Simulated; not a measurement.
Rn4.25+, 81.75 electrons, occupied as [Hg] 6p(up 1.5, down 0.25) (fractional occupations, a model configuration).

Method: scalar-relativistic Kohn-Sham, r2SCAN, spin-polarised, spherical densities, finite nucleus; meta-GGA in the generalised Kohn-Sham scheme; Fermi nuclear charge, rms radius 5.6915 fm; computed with a radial shooting solver on a logarithmic mesh with Libxc functionals.

Energy parts (hartree):
part                       energy
total                 -23546.0465
kinetic                26983.3106
electron-nucleus      -58918.4563
Hartree                 8807.6659
exchange-correlation    -418.5667

Orbitals (lengths in bohr, moments of r in powers of bohr):
\begin{tabular}{lrrr}
orbital & occ. & eigenvalue (hartree) & <r^2> \\ \hline
1s up & 1 & -3627.774 & 0.0003154 \\
1s down & 1 & -3627.771 & 0.0003154 \\
2s up & 1 & -663.2607 & 0.004752 \\
2s down & 1 & -663.2604 & 0.004752 \\
2p up & 3 & -562.7587 & 0.004120 \\
2p down & 3 & -562.7574 & 0.004120 \\
3s up & 1 & -164.4607 & 0.03043 \\
3s down & 1 & -164.4600 & 0.03043 \\
3p up & 3 & -135.9279 & 0.03193 \\
3p down & 3 & -135.9269 & 0.03193 \\
3d up & 5 & -108.4864 & 0.02653 \\
3d down & 5 & -108.4854 & 0.02653 \\
4s up & 1 & -40.81511 & 0.1433 \\
4s down & 1 & -40.81313 & 0.1433 \\
4p up & 3 & -31.43512 & 0.1650 \\
4p down & 3 & -31.43313 & 0.1650 \\
4d up & 5 & -21.06384 & 0.1830 \\
4d down & 5 & -21.06155 & 0.1830 \\
4f up & 7 & -9.78079 & 0.1962 \\
4f down & 7 & -9.77821 & 0.1962 \\
5s up & 1 & -9.25886 & 0.6640 \\
5s down & 1 & -9.25286 & 0.6645 \\
5p up & 3 & -6.52102 & 0.8512 \\
5p down & 3 & -6.51696 & 0.8509 \\
5d up & 5 & -3.44558 & 1.297 \\
5d down & 5 & -3.43760 & 1.283 \\
6s up & 1 & -2.42228 & 3.405 \\
6s down & 1 & -2.36047 & 3.334 \\
6p up & 1.5 & -1.76948 & 4.734 \\
6p down & 0.25 & -1.69635 & 4.742 \\
\end{tabular}

The highest occupied level is 6p down at -46.160 eV. The electron density at the nucleus is 4.092e+06 e/bohr^3 (large components only). Spin moment in Bohr magnetons: 1.25. The spin density at the nucleus is -24.90 e/bohr^3 (1s -1.54, 2s 0.68, 3s 0.97, 4s 0.90, 5s 3.77, 6s -29.69). The density falls to 0.001 e/bohr^3 at r = 3.48 bohr. Summed over all electrons, <r^2> = 40.77 bohr^2, which gives a Langevin (diamagnetic) susceptibility term of -32.3 x 10^-6 cm^3/mol.

Time and hardware: the run behind this needed 0.26 s of wall time on one thread (processor not recorded).
